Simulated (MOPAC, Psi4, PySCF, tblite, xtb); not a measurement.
Dimer F6Se ··· HCl (SMILES F[Se](F)(F)(F)(F)F and Cl), singlet at R = 3.67 Å between the centres of mass, closest contact 3.00 Å (lowest of the rigid-body minima from ten starts at GFN2-xTB). Geometry in Å and degrees:

```
9

F      0.775    -0.494    -1.436
Se     0.000     0.000     0.000
F      1.357    -0.497     0.904
F     -0.680    -1.554     0.167
F     -1.357     0.497    -0.904
F      0.680     1.554    -0.167
F     -0.775     0.494     1.436
Cl    -3.466    -0.697     0.860
H     -4.688    -0.990     1.113
```

Levels of theory: GFN2-xTB (tblite); SAPT0/jun-cc-pVDZ, frozen core (Psi4); B3LYP/def2-TZVP, counterpoise-corrected (Psi4); B3LYP-D3(BJ)/def2-TZVP, counterpoise-corrected (Psi4); PBE/def2-TZVP, counterpoise-corrected (Psi4); PBE-D3(BJ)/def2-TZVP, counterpoise-corrected (Psi4); wB97X-D/def2-TZVP, counterpoise-corrected (Psi4); HF/aug-cc-pVTZ, counterpoise-corrected (Psi4); MP2/aug-cc-pVTZ = DF-MP2/aug-cc-pVTZ, frozen core, counterpoise-corrected (Psi4); SCS-MP2/aug-cc-pVTZ = DF-SCS-MP2/aug-cc-pVTZ, frozen core, counterpoise-corrected (Psi4 1.11); PM6, restricted, heats of formation (MOPAC); AM1, restricted, heats of formation (MOPAC); GFN1-xTB (xtb); RKS-B3LYP/6-31G* = restricted B3LYP/6-31G*, spherical d, no counterpoise correction (PySCF); RKS-M06-2X/6-31G* = restricted M06-2X/6-31G*, spherical d, no counterpoise correction (PySCF); RKS-BP86/6-31G* = PySCF with restricted BP86/6-31G*, spherical d, no counterpoise correction; RHF/LANL2DZ = restricted Hartree-Fock/LANL2DZ, with its core potentials past Ne, no counterpoise correction (PySCF).

**Question.** What interaction energy does each level give?

**Answer.** 
| method | E_int / kcal/mol |
|---|---|
| GFN2-xTB | -2.65 |
| RKS-M06-2X/6-31G* | -0.80 |
| GFN1-xTB | -0.27 |
| PM6 | 0.14 |
| RKS-B3LYP/6-31G* | 1.05 |
| MP2/aug-cc-pVTZ | 1.06 |
| B3LYP-D3(BJ)/def2-TZVP | 1.14 |
| PBE-D3(BJ)/def2-TZVP | 1.35 |
| SCS-MP2/aug-cc-pVTZ | 1.84 |
| RKS-BP86/6-31G* | 2.21 |
| PBE/def2-TZVP | 2.58 |
| wB97X-D/def2-TZVP | 2.61 |
| SAPT0/jun-cc-pVDZ | 2.72 |
| RHF/LANL2DZ | 3.18 |
| B3LYP/def2-TZVP | 3.33 |
| HF/aug-cc-pVTZ | 4.42 |
| AM1 | 5.55 |
